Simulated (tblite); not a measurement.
Compound: C₃H₇BF₂O₂S.
SMILES with atom numbers: `[CH3:1][S:2](=[O:3])(=[O:4])[CH2:5][CH2:6][B:7]([F:8])[F:9]` (hydrogens: H10, H11, H12 on C1; H13, H14 on C5; H15, H16 on C6)

Computed with GFN2-xTB (tblite), gas phase: Langevin dynamics at 600 K from the optimised GFN2-xTB geometry, time step 0.5 fs, friction 0.01 fs⁻¹, 2000 steps. Over the second half of the run the saved frames average 540 K.

The optimised geometry, where the run starts:
```
atom  x, y, z in Å
C1     -2.573    0.595    0.013
S2     -1.179   -0.558   -0.154
O3     -0.957   -0.812   -1.551
O4     -1.409   -1.688    0.701
C5      0.253    0.368    0.493
C6      1.454   -0.553    0.352
B7      2.832    0.051    0.828
F8      3.958   -0.626    0.792
F9      2.957    1.276    1.296
H10    -3.467    0.090   -0.332
H11    -2.668    0.858    1.058
H12    -2.368    1.460   -0.603
H13     0.355    1.270   -0.103
H14     0.043    0.613    1.529
H15     1.241   -1.476    0.900
H16     1.521   -0.859   -0.696
```

t = 300 fs, T = 608 K, E(pot) 1.408 eV above the start
```
atom  x, y, z in Å  |  force x, y, z in eV/Å
C1     -2.972    0.401    0.655   -1.151   1.143   0.766
S2     -1.921   -0.963    0.420    3.389   1.732   0.176
O3     -1.246   -0.803   -0.834   -0.067  -0.045  -0.821
O4     -2.637   -2.129    0.617   -1.584  -3.287   0.792
C5     -0.438   -0.539    1.674   -2.611  -1.899   0.456
C6      0.794   -0.992    1.009    0.104   0.685  -1.811
B7      2.102   -0.111    1.039   -1.777   2.415  -0.188
F8      3.074   -0.460    0.321    2.749  -1.979  -1.585
F9      2.319    1.216    1.248   -1.102  -0.566   0.939
H10    -2.299    1.188    0.498    0.768   1.378  -0.221
H11    -3.795    0.563   -0.036   -0.044  -0.577   0.155
H12    -3.267    0.417    1.706   -0.307  -0.119  -0.306
H13    -0.646    0.490    1.608    0.362   1.139   0.531
H14    -0.656   -1.023    2.690    0.293   0.889  -1.476
H15     1.052   -1.945    1.317    0.550  -2.021   0.966
H16     0.545   -1.258   -0.123    0.428   1.113   1.628
```

t = 350 fs, T = 739 K, E(pot) 0.974 eV above the start
```
atom  x, y, z in Å  |  force x, y, z in eV/Å
C1     -3.086    0.735    0.696   -0.888   0.087  -0.610
S2     -2.127   -0.752    0.541    2.107  -1.661   0.573
O3     -1.631   -0.850   -0.811   -0.085   0.194   0.170
O4     -2.933   -1.871    1.012    0.136   0.890  -0.315
C5     -0.550   -0.929    1.749   -1.007   0.775  -1.483
C6      0.728   -1.249    0.978    0.767  -0.040   2.336
B7      1.880   -0.163    1.060   -0.638  -0.717  -0.205
F8      3.065   -0.476    0.603    0.399   0.337  -0.099
F9      1.757    0.942    1.741    0.222   0.582   0.166
H10    -2.493    1.628    0.847    0.015  -0.103  -0.252
H11    -3.637    0.710   -0.298    0.423   0.400   1.507
H12    -3.690    0.517    1.576   -0.268   0.320  -0.399
H13    -0.337   -0.136    2.486   -0.700  -0.377  -0.475
H14    -1.031   -1.807    2.119    0.299  -0.446   0.864
H15     1.198   -2.030    1.675   -0.332   0.314  -1.274
H16     0.617   -1.623   -0.010   -0.451  -0.556  -0.505
```

t = 400 fs, T = 550 K, E(pot) 0.678 eV above the start
```
atom  x, y, z in Å  |  force x, y, z in eV/Å
C1     -2.927    0.808    0.992    2.338   0.738   0.877
S2     -2.190   -0.798    0.694   -0.801  -1.625   1.484
O3     -1.784   -0.856   -0.683   -0.046  -0.455  -0.005
O4     -3.228   -1.683    1.264    1.273   0.527  -1.311
C5     -0.685   -1.125    1.793   -0.469  -0.772  -0.006
C6      0.553   -1.373    0.931    0.792  -0.687   2.061
B7      1.732   -0.449    1.389    0.686   0.302  -0.919
F8      2.973   -0.571    0.953   -0.012  -0.297   0.108
F9      1.565    0.677    2.029   -0.253   0.405   0.557
H10    -2.095    1.569    0.993   -1.052  -0.620   0.036
H11    -3.604    0.974    0.194   -0.634   0.160  -0.178
H12    -3.304    0.602    1.984   -0.497   0.676  -0.157
H13    -0.626   -0.353    2.555    0.158   0.470  -0.463
H14    -0.838   -2.043    2.393   -0.637   0.403  -0.585
H15     0.872   -2.442    1.103   -0.360   0.905  -0.707
H16     0.394   -1.189   -0.105   -0.485  -0.131  -0.793
```

t = 550 fs, T = 690 K, E(pot) 0.858 eV above the start
```
atom  x, y, z in Å  |  force x, y, z in eV/Å
C1     -2.329    0.947    1.225    0.380  -0.524  -1.302
S2     -2.207   -0.844    0.608   -1.002   0.429   1.899
O3     -1.917   -0.771   -0.776    0.410  -0.036  -1.126
O4     -3.418   -1.527    1.009    0.434   0.297  -0.169
C5     -0.796   -1.576    1.572   -0.441   1.129  -0.977
C6      0.479   -1.071    0.890    0.231  -0.164   0.484
B7      1.501   -0.336    1.850    0.633  -1.294  -2.087
F8      2.697   -0.257    1.281    0.450   0.663   0.227
F9      1.501   -0.191    3.118   -0.339   0.493   1.484
H10    -1.443    1.492    0.924    0.800  -0.443   0.790
H11    -2.977    1.437    0.501   -1.014  -0.430   0.610
H12    -2.593    0.972    2.277   -0.034   0.177  -0.472
H13    -0.936   -1.090    2.531    0.018  -0.336   0.158
H14    -0.857   -2.670    1.634   -0.164   0.590  -0.074
H15     0.987   -1.984    0.626    0.721  -0.441  -0.156
H16     0.493   -0.568   -0.103   -1.085  -0.111   0.711
```

t = 575 fs
```
atom  x, y, z in Å
C1     -2.245    0.885    1.221
S2     -2.152   -0.753    0.551
O3     -1.791   -0.754   -0.779
O4     -3.324   -1.471    0.962
C5     -0.814   -1.477    1.595
C6      0.434   -0.986    0.858
B7      1.674   -0.567    1.895
F8      2.773    0.003    1.441
F9      1.408   -0.483    3.167
H10    -1.413    1.454    0.820
H11    -3.042    1.396    0.758
H12    -2.282    0.750    2.247
H13    -1.032   -1.206    2.648
H14    -0.933   -2.540    1.381
H15     0.673   -1.613    0.037
H16     0.274    0.009    0.288
```

Task: Estimate the potential energy and the forces of this last frame.

Result: 0.856 eV above the start.

| atom | Fx (eV/Å) | Fy (eV/Å) | Fz (eV/Å) |
| --- | --- | --- | --- |
| C1 | 0.862 | 0.786 | -1.918 |
| S2 | -0.780 | -1.259 | 4.275 |
| O3 | 0.857 | 0.091 | -3.673 |
| O4 | -0.661 | 0.007 | -0.275 |
| C5 | -0.194 | 0.281 | -1.422 |
| C6 | 1.220 | 2.212 | 1.501 |
| B7 | -1.331 | -0.076 | -1.820 |
| F8 | -0.071 | -0.268 | 0.392 |
| F9 | 0.360 | 0.005 | 0.470 |
| H10 | 0.567 | -0.188 | 0.554 |
| H11 | -1.467 | 0.271 | 0.053 |
| H12 | -0.158 | 0.269 | 1.508 |
| H13 | 0.597 | -0.202 | -0.903 |
| H14 | 0.011 | 0.062 | 0.591 |
| H15 | 0.334 | -0.862 | -0.367 |
| H16 | -0.146 | -1.129 | 1.034 |

The bond farthest from its length at the start is C6–B7 (1.670 against 1.577 Å), and half the difference of its two atoms' forces along it is -2.27 eV/Å (positive lengthens). The largest atomic force is 4.52 eV/Å.

What follows is the cost of the whole dynamics run. Time: 11 s; peak memory 0.18 GiB. Hardware: Arm Neoverse V2, one thread, no GPU, shared host with 96 logical CPUs at a one-minute load of 19.
